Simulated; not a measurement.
`[CH3][Al]([OH])[AlH2]` + H₂S → `[CH3][Al]([OH])[SH]` + `[AlH3]` at 400 K and 1 bar (cleavage of the Al–Al bond).

Isolated molecules relaxed with PBE0-D4/def2-TZVP; ΔE leaves out vibrations. CCSD(T)/CBS is the MP2 limit (def2-TZVPP, def2-QZVPP) plus CCSD(T) − MP2 in def2-TZVPP, frozen cores. This one scheme is used for every species. Each species was taken in one conformer, which may not be the lowest.

| species | CCSD(T)/CBS energy (Eh) | H − E (kJ/mol) | S (J/(mol·K)) |
| --- | --- | --- | --- |
| `[CH3][Al]([OH])[AlH2]` | -600.90874 | 201.7 | 418.6 |
| H₂S | -398.97279 | 53.4 | 215.9 |
| `[CH3][Al]([OH])[SH]` | -756.14636 | 188.3 | 387.7 |
| `[AlH3]` | -243.78045 | 63.6 | 220.9 |

H − E and S are ideal-gas, rigid-rotor, harmonic terms from PBE0-D4/def2-TZVP, for one conformer and one mirror image of each species. 1 Eh = 2625.50 kJ/mol, R = 8.31446 J/(mol·K).

**Question.** By hand: ΔE, ΔH, ΔS and ΔG.

**Answer.** ΔE = (-756.14636) + (-243.78045) − (-600.90874) − (-398.97279) = -0.04528 Eh = -118.9 kJ/mol. Δ(H − E) = 188.3 + 63.6 − 201.7 − 53.4 = -3.2, so ΔH = -122.1 kJ/mol. ΔS = 387.7 + 220.9 − 418.6 − 215.9 = -25.9 J/(mol·K). ΔG = -122.1 − 400 × (-25.9)/1000 = -111.7 kJ/mol.

**Question.** By hand: the equilibrium constant, and the temperature at which ΔG would vanish if ΔH and ΔS stayed fixed.

**Answer.** log₁₀ K = −ΔG/(RT ln 10) = 14.6. ΔG = 0 at ΔH/ΔS = 4714 K, far beyond where these terms or the molecules hold.

ΔH outweighs TΔS. A doubt of 5 kJ/mol in ΔE shifts log₁₀ K by 0.7 here. Other conformers and mirror images would add mixing entropy, several J/(mol·K) or more a flexible species. Modes under 60 cm⁻¹, often nearly free rotors, make the harmonic entropy too high. These are equilibria of isolated gas molecules and say nothing of rates. Largest T1 diagnostic: 0.012 (customary marks: 0.02 for closed shells, 0.045 for open ones).

Wall-clock times of runs on species here (3 to 10 atoms): PBE0-D4/def2-TZVPP single point (4 runs), 0.25 to 5.5 s each; CCSD(T)/def2-QZVPP single point (2 runs), 4.9 to 8 s each; MP2/def2-QZVPP single point (2 runs), 26 s each; CCSD(T)/def2-TZVPP single point (4 runs), 0.3 to 96 s each; PBE0-D4/def2-TZVP relaxation (4 runs), 0.6 s to 3.6 min each; PBE0-D4/def2-TZVP vibrational analysis (4 runs), 2.9 s to 2.7 min each. They ran on 2 threads of Arm Neoverse V1 (where recorded). Some hosts were shared, so the times are rough. The program was a development build.
